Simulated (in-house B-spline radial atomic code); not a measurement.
Orbital energies and mean radii along the 16-electron series, configuration 1s2 2s2 2p6 3s2 3p1/2(2) 3p3/2(2). The effective charge is n√(-2ε), a non-relativistic measure. Computed with a B-spline radial code for spherical atoms: Dirac-Hartree-Fock, jj configuration that fills j = l - 1/2 first, finite nuclei.

| ion | Z | energy of 2p1/2 (Eh) | mean radius of 2p1/2 (bohr) | energy of 2p3/2 (Eh) | mean radius of 2p3/2 (bohr) | energy of 1s1/2 (Eh) | mean radius of 1s1/2 (bohr) | effective charge of 2p1/2 |
| --- | --- | --- | --- | --- | --- | --- | --- | --- |
| Tl65+ | 81 | -737.7 | 0.055274 | -659.7 | 0.063796 | -3362.67 | 0.016314 | 76.822 |
| Pb66+ | 82 | ? | ? | ? | ? | ? | ? | ? |
| Bi67+ | 83 | -784.82 | 0.053303 | -697.29 | 0.062067 | -3557.77 | 0.015788 | 79.238 |
| Po68+ | 84 | ? | ? | ? | ? | ? | ? | ? |
| At69+ | 85 | -834.02 | 0.051411 | -735.97 | 0.060421 | -3760.48 | 0.015283 | 81.683 |

Q: Fill in the row of Pb66+.

A: energy of 2p1/2 (Eh): -761.01; mean radius of 2p1/2 (bohr): 0.054278; energy of 2p3/2 (Eh): -678.36; mean radius of 2p3/2 (bohr): 0.062921; energy of 1s1/2 (Eh): -3459.28; mean radius of 1s1/2 (bohr): 0.016049; effective charge of 2p1/2: 78.026.

Q: Fill in the row of Po68+.

A: energy of 2p1/2 (Eh): -809.16; mean radius of 2p1/2 (bohr): 0.052347; energy of 2p3/2 (Eh): -716.49; mean radius of 2p3/2 (bohr): 0.061234; energy of 1s1/2 (Eh): -3658.13; mean radius of 1s1/2 (bohr): 0.015533; effective charge of 2p1/2: 80.457.

Q: How does the screening of 2p1/2 change?

A: Z less the effective charge goes from 4.18 at Z = 81 to 3.32 at Z = 85; as the effective charge is taken from the energy by the non-relativistic formula, relativistic binding enters this too.

Time and hardware: 5 timed runs behind this took 0.15 to 0.23 s of wall time each (median 0.23 s), on one thread (processor not recorded).
